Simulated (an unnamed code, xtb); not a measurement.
## CH2F2GeO: which of two structures lies lower

Structure I is a singlet given by its coordinates and structure II is `FC[O][Ge][F]`, a singlet. Both are isolated molecules in the gas phase, relaxed with PBE0-D3(BJ)/def2-SVP; the shapes shown needn't be the lowest conformers.

I (Å):

```xyz
7

C    -1.0501   -0.4770   -1.3608
F    -1.7872   -0.4396   -0.0298
F     1.0877   -0.7277    0.1350
Ge    0.0752    0.7212   -0.1949
O    -0.6187   -1.7078   -1.6077
H    -1.8073   -0.1603   -2.0890
H     0.1882   -1.8355   -1.0715
```

Close contacts (Å): C1–F2 1.52, C1–Ge4 2.02, C1–O5 1.33, F2–Ge4 2.20, F3–Ge4 1.80, C1–H6 1.10, O5–H7 0.98.

II (Å):

```
atom    x (Å)    y (Å)   z (Å)
   C  -1.5951   0.5057  3.5507
   F  -0.2768   0.2707  3.8070
   F  -1.2409   2.8291  1.8231
  Ge  -1.6017   1.4007  0.8551
   O  -1.8593   0.2677  2.2179
   H  -1.8089   1.5518  3.8300
   H  -2.1949  -0.1972  4.1540
```

Question: Estimate which is lower in electronic energy at CCSD(T)/def2-SVP + ΔMP2/def2-TZVPP, and by roughly how much.

Answer: The CCSD(T)/def2-SVP + ΔMP2/def2-TZVPP calculation puts structure II lower, by 1.388 eV.

The same difference at several levels:

```tsv
level	geometry	E(II) − E(I) (eV)	departure from the last row (eV)	job, with rough time for the two
PBE0-D3(BJ)/def2-SVP	PBE0-D3(BJ)/def2-SVP	−1.208	+0.180	optimisation, 2.3 min
HF/def2-SVP	PBE0-D3(BJ)/def2-SVP	−1.681	−0.293	part of the CCSD(T) run
MP2/def2-SVP	PBE0-D3(BJ)/def2-SVP	−1.448	−0.060	part of the CCSD(T) run
CCSD(T)/def2-SVP	PBE0-D3(BJ)/def2-SVP	−1.407	−0.019	single point
CCSD(T)/def2-SVP + ΔMP2/def2-TZVPP	PBE0-D3(BJ)/def2-SVP	−1.388		single point, 56 s
```

None of the levels shown reverses the order. The largest departure from CCSD(T)/def2-SVP + ΔMP2/def2-TZVPP is that of HF/def2-SVP, 0.293 eV. Levels run at GFN2-xTB geometries aren't shown. The last row adds to CCSD(T) the change of the MP2 difference between the two basis sets, here +0.019 eV.

With harmonic frequencies from PBE0-D3(BJ)/def2-SVP (ideal gas, rigid rotor, one conformer each, 400 K, 1 atm): on the last row, ΔE + ΔZPE = −1.367 eV. A mode under 50 cm⁻¹ makes harmonic enthalpies and free energies unreliable, so none is given.

The correlated steps freeze 13 core orbitals; the filled d shell of Ge is correlated, in a basis made for valence electrons. Programs: unnamed code; the last row on 1 thread of Arm Neoverse V1 on a shared host.

Time and hardware: 14 timed runs behind this (inputs of 7 atoms), on one thread of Arm Neoverse V1. The machines were shared, and the unnamed code was a development build.
